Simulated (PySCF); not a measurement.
**Ionisation energy of Pu⁺ by level of theory**

Pu⁺ [Rn] 5f6 7s1 (8F) → Pu²⁺ [Rn] 5f6 (7F), as a difference of total energies. Calculation: PySCF 2.14, in cc-pVDZ-X2C (9s8p6d4f1g, 100 functions); scalar relativity by spin-free X2C-1e. The calculations carry no spin-orbit coupling.

| method | ionisation energy (eV) |
| --- | --- |
| UHF | 10.727 |
| MN15 | 11.692 |
| BLYP | 11.965 |
| TPSS | 11.659 |

The reference lies between the lowest fine-structure levels, while these numbers refer to the centres of the terms.

For comparison: 11.5 ± 0.4 eV (semi-empirical (NIST evaluation); NIST Atomic Spectra Database, ionization energies).
